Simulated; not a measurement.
Hf IV, configuration [Xe] 4f14 5d1. Method: scalar-relativistic Kohn-Sham, SOGGA, spin-unpolarised, spherical densities, finite nucleus; Fermi nuclear charge, rms radius 5.347 fm; computed with a radial shooting solver on a logarithmic mesh with Libxc functionals.

Local quantities along the radius. ELF = 1/(1 + alpha^2) is the electron localisation function; alpha = (tau - tau_W)/tau_unif compares the Pauli kinetic energy density with that of the uniform gas; -r V(r) is the screened charge that the Kohn-Sham potential presents (atomic units); r v_xc is r times the local exchange-correlation potential (hartree bohr). tau is taken from the large components.

r (bohr),ELF,alpha,-r V(r),r v_xc
0.0006951,0.999,0.02270,71.74,-0.09355
0.0008092,0.999,0.02292,71.68,-0.09931
0.000942,0.999,0.02329,71.62,-0.1065
0.001097,0.999,0.02383,71.55,-0.1151
0.001277,0.999,0.02458,71.47,-0.1254
0.001498,0.999,0.02563,71.37,-0.1381
0.001744,0.999,0.02694,71.26,-0.1521
0.00203,0.999,0.02863,71.13,-0.1679
0.002364,0.999,0.03081,70.98,-0.1858
0.002752,0.999,0.03363,70.81,-0.2057
0.003204,0.999,0.03730,70.61,-0.2277
0.003729,0.998,0.04211,70.38,-0.2517
0.004342,0.998,0.04853,70.11,-0.2775
0.005054,0.997,0.05722,69.80,-0.3050
0.005931,0.995,0.06998,69.42,-0.3354
0.006905,0.992,0.08730,69.01,-0.3649
0.008039,0.988,0.1125,68.54,-0.3944
0.009358,0.978,0.1501,68.00,-0.4230
0.01089,0.959,0.2079,67.39,-0.4496
0.01268,0.918,0.2981,66.70,-0.4731
0.01476,0.838,0.4396,65.92,-0.4927
0.01719,0.700,0.6540,65.04,-0.5083
0.02001,0.528,0.9456,64.05,-0.5211
0.02348,0.384,1.267,62.88,-0.5354
0.02734,0.331,1.423,61.64,-0.5582
0.03182,0.365,1.320,60.27,-0.6011
0.03705,0.476,1.050,58.77,-0.6658
0.04313,0.615,0.7917,57.11,-0.7400
0.05021,0.713,0.6339,55.29,-0.8086
0.05845,0.743,0.5888,53.30,-0.8610
0.06805,0.693,0.6661,51.15,-0.8907
0.07922,0.555,0.8948,48.83,-0.8982
0.09297,0.391,1.248,46.21,-0.8974
0.1082,0.346,1.375,43.58,-0.9254
0.126,0.446,1.113,40.85,-1.014
0.1467,0.616,0.7894,38.02,-1.122
0.1708,0.719,0.6257,35.09,-1.199
0.1988,0.702,0.6510,32.11,-1.213
0.2314,0.529,0.9440,29.10,-1.161
0.2694,0.300,1.529,26.06,-1.086
0.3136,0.280,1.603,23.07,-1.110
0.3681,0.495,1.010,20.04,-1.262
0.4285,0.675,0.6938,17.23,-1.382
0.4988,0.711,0.6377,14.62,-1.432
0.5807,0.639,0.7518,12.30,-1.394
0.676,0.490,1.020,10.31,-1.300
0.787,0.364,1.322,8.662,-1.203
0.9162,0.358,1.340,7.331,-1.158
1.067,0.460,1.084,6.281,-1.153
1.242,0.567,0.8734,5.458,-1.135
1.457,0.588,0.8366,4.798,-1.067
1.696,0.497,1.006,4.327,-0.9482
1.975,0.311,1.489,3.965,-0.7852
2.299,0.129,2.603,3.698,-0.6197
2.676,0.039,4.960,3.538,-0.5065
3.116,0.011,9.348,3.456,-0.4442
3.627,0.003,16.96,3.381,-0.3772
4.223,0.001,32.04,3.281,-0.2802
4.916,0.000,70.04,3.189,-0.1891
5.769,0.000,201.8,3.111,-0.1108
6.716,0.000,719.5,3.058,-0.05841

On this mesh the ELF has minima near r = 0.027, 0.11, 0.31, 0.92 bohr, which separate the shells, and maxima near 0.058 (0.74), 0.17 (0.72), 0.50 (0.71), 1.5 (0.59).

Time and hardware: the run behind this took 0.17 s on one thread of AMD EPYC 7R43. The host was shared, so the time is rough.
